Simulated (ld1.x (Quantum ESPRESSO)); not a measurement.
Building the TM potential for Mo (Z = 42) (LDA (PZ), fully relativistic).

* Element: Mo
* Generator: ld1.x (Quantum ESPRESSO) 7.5
* Type: norm-conserving Troullier–Martins (Kleinman–Bylander form)
* Functional: LDA (PZ)
* Relativity: fully relativistic
* Frozen core: [Kr]
* Valence charge: 6
* Reference configuration: 4d4 5s2 5p0
* Partial waves: 5s (bound): rc 2.75 bohr; 5p (bound, empty): rc 3.30 bohr; 4d (bound): rc 0.55 bohr
* Local potential: all-electron potential smoothed inside 1.60 bohr (lloc = -1)
* Core correction: Bessel-smoothed model core, default radius (core density twice the valence density)

Open shells are filled in proportion to 2j + 1 (rel_dist='average').

Q: Does this generation succeed?

A: No. ld1.x (Quantum ESPRESSO) 7.5 stopped with "run_pseudo: Errors in PS-KS equation": the pseudo-atom solver did not find the valence states with the expected number of nodes, which is the usual sign of a ghost state. Before that it printed "Warning: n=3, l=2 expected 0 nodes, found 2".

Timing: the run behind this lasted 3.3 s of wall time on one thread (processor not recorded).
